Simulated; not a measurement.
Gas-phase electronic energies from the program, PBE0-D4/def2-TZVP geometries. CBS: MP2 limit from def2 TZ/QZ plus the TZ coupled-cluster correction, frozen cores. This one scheme is used for every species. Functionals use def2-TZVPP. Each species was taken in one conformer, which may not be the lowest.

Reaction (substitution at a C–Al bond): `C=[CH][AlH][Cl]` + `BN` → `BNC=C` + `[AlH2][Cl]`

| level | ΔE (kJ/mol) | difference from CCSD(T)/CBS |
| --- | --- | --- |
| LDA (SPW92) | 29.5 | -21.1 |
| revPBE-D4 | 38.9 | -11.7 |
| BLYP-D4 | 42.6 | -8.0 |
| r2SCAN-D4 | 44.1 | -6.5 |
| PBE0-D4 | 42.5 | -8.1 |
| r2SCAN0-D4 | 45.1 | -5.5 |
| ωB97X-V | 44.9 | -5.7 |
| ωB97M-V | 49.3 | -1.3 |
| PBE-QIDH | 45.9 | -4.7 |
| BLYP | 42.0 | -8.6 |
| r2SCAN | 44.0 | -6.6 |
| BHLYP | 43.9 | -6.7 |
| RPA@PBE/def2-TZVPP | 48.3 | -2.3 |
| MP2/def2-SVP | 38.4 | -12.2 |
| CCSD/def2-SVP | 37.4 | -13.2 |
| CCSD/CBS(def2) | 50.3 | -0.3 |
| CCSD(T)/CBS | 50.6 | 0 |

Largest T1 diagnostic among the species: 0.013.

In def2-TZVPP, CCSD(T) changes the Hartree–Fock value by +5.6 kJ/mol (the triples alone add +0.3 kJ/mol) and MP2 changes it by +7.0 kJ/mol. At CCSD(T), def2-SVP lies −13.9 kJ/mol from the extrapolated value and def2-TZVPP −0.8 kJ/mol. Leaving LDA and LC-ωPBE aside and taking each functional with its dispersion term where it has one, the values, not all of them listed here, spread over 11.5 kJ/mol, from B97M-V to ωB97M-V. LDA lies −10.5 kJ/mol from PBE without D4.

CCSD(T)/CBS has its own doubt, a few kJ/mol and more with outer-core shells, so smaller differences from it don't rank the levels.

Wall times of runs on species here (4 to 10 atoms): revPBE-D4/def2-TZVPP single point (4 runs), 0.4 to 2.8 s each; CCSD(T)/def2-SVP single point (4 runs), 0.2 to 2.5 s each; B97M-V/def2-TZVPP single point (4 runs), 1.6 to 9.5 s each; PBE0-D4/def2-TZVP vibrational analysis (4 runs), 2.9 s to 2.1 min each. They ran on 2 to 4 threads of AMD EPYC 7R43 or Arm Neoverse V1 (where recorded). Some hosts were shared, and the program was a development build.
